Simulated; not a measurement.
Basis sets compared for Ti(C5H4CH2OH)Cl3 (C6H7Cl3OTi). Charge 0, multiplicity 1. Geometry r2SCAN-D4/def2-SVP. The program on 4 threads of Arm Neoverse V2 on a shared host; times are rough, and most runs start from earlier orbitals.

```xyz
18

Ti   -0.7502    1.4885   -0.1527
C     0.4704   -0.4726    0.1961
C     1.6727   -0.4733    1.0996
O     1.9480   -1.7638    1.6015
C    -0.8685   -0.7433    0.6025
C    -1.7095   -0.6320   -0.5310
C    -0.8929   -0.3256   -1.6577
C     0.4475   -0.2437   -1.2137
H     2.5324   -0.0265    0.5627
H     1.4763    0.1622    1.9780
H     2.1264   -2.3383    0.8443
H    -1.1870   -0.9391    1.6258
H    -2.7975   -0.7100   -0.5371
H    -1.2503   -0.1313   -2.6687
H     1.3100    0.0317   -1.8214
Cl    1.1026    2.6789   -0.4361
Cl   -1.3502    1.9679    1.9263
Cl   -2.2800    2.4704   -1.4184
```

The 6-31G sets use Cartesian d functions.

Binding counts from free atoms (Ti triplet, C triplet, O triplet, H doublet, Cl doublet) in the same basis, without a counterpoise term.

```tsv
level	functions	energy (Eh)	HOMO (eV)	LUMO (eV)	binding per atom (eV)	wall time
HF/6-31G	145	-2532.9364	-10.59	0.54	2.94	2.4 s
PBE-D4/def2-SVP	218	-2536.4761	-6.35	-3.70	4.81	4.4 s
PBE0-D4/def2-SVP	218	-2536.6172	-7.74	-2.97	4.65	7 s
```

Q: Estimate the rows for HF/def2-TZVP, PBE-D4/def2-TZVP, PBE0-D4/def2-TZVP.

A: 
```tsv
level	functions	energy (Eh)	HOMO (eV)	LUMO (eV)	binding per atom (eV)	wall time
HF/def2-TZVP	415	-2533.3899	-10.16	1.13	3.17	19 s
PBE-D4/def2-TZVP	415	-2537.4026	-6.58	-3.81	–	10 s
PBE0-D4/def2-TZVP	415	-2537.5359	-7.79	-2.96	4.60	22 s
```
